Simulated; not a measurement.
Reactions of `C[O][Ta](=[O])([OH])[OH]`.

Gas-phase electronic energies from the program, PBE0-D4/def2-TZVP geometries. CBS: MP2 limit from def2 TZ/QZ plus the TZ coupled-cluster correction, frozen cores. This one scheme is used for every species. Functionals use def2-TZVPP. Triplets are unrestricted, without spin–orbit coupling. def2 core potentials past Kr. For Sb, Ta outer-core shells are correlated without core-valence functions, which leaves a few kJ/mol of doubt a bond. One conformer a species, not always the lowest.

```tsv
reaction	ωB97M-V (kJ/mol)	PBE0-D4 (kJ/mol)	PBE-D4 (kJ/mol)
`C[O][Ta](=[O])([OH])[OH]` + `[OH][SbH][SiH3]` → `C[O][SbH][SiH3]` + `[O]=[Ta]([OH])([OH])[OH]`	36	37	37
`C[O][Ta](=[O])([OH])[OH]` + H–F → `[O]=[Ta]([OH])([OH])[F]` + CH₃OH	-42	-39	-40
`C[O][Ta](=[O])([OH])[OH]` + HCl → `[O]=[Ta]([OH])([OH])[Cl]` + CH₃OH	-1	-5	-2
`C[O][Ta](=[O])([OH])[OH]` + NH₃ → `[NH2][Ta](=[O])([OH])[OH]` + CH₃OH	58	57	58
`C[O][Ta](=[O])([OH])[OH]` + H₂O → `[O]=[Ta]([OH])([OH])[OH]` + CH₃OH	36	38	38
`C[O][Ta](=[O])([OH])[OH]` + CH₄ → `[CH3][Ta](=[O])([OH])[OH]` + CH₃OH	147	144	146
`C[O][Ta](=[O])([OH])[OH]` + `BNCO` → `BNCOC` + `[O]=[Ta]([OH])([OH])[OH]`	28	30	31
`C[O][Ta](=[O])([OH])[OH]` → `[CH2]` (triplet) + `[O]=[Ta]([OH])([OH])[OH]`	419	416	426
```

Problem. Give the CCSD(T)/CBS values in the same order. (Estimate.)

Solution. The program gave: 36, -31, -1, 58, 41, 145, 30, 416 kJ/mol.

Largest T1 diagnostic: 0.020, for `[O]=[Ta]([OH])([OH])[F]`.

Wall times of runs on species here (2 to 13 atoms): PBE-D4/def2-TZVPP single point (17 runs), 0.2 to 9.6 s each; B97M-V/def2-TZVPP single point (16 runs), 0.45 to 16 s each; PBE0-D4/def2-TZVP relaxation (17 runs), 0.65 to 78 s each; CCSD(T)/def2-TZVPP single point (17 runs), 0.25 s to 13 min each. They ran on 2 to 4 threads of various AMD EPYC and Arm Neoverse processors (where recorded). Some hosts were shared, so the times are rough. The program was a development build.
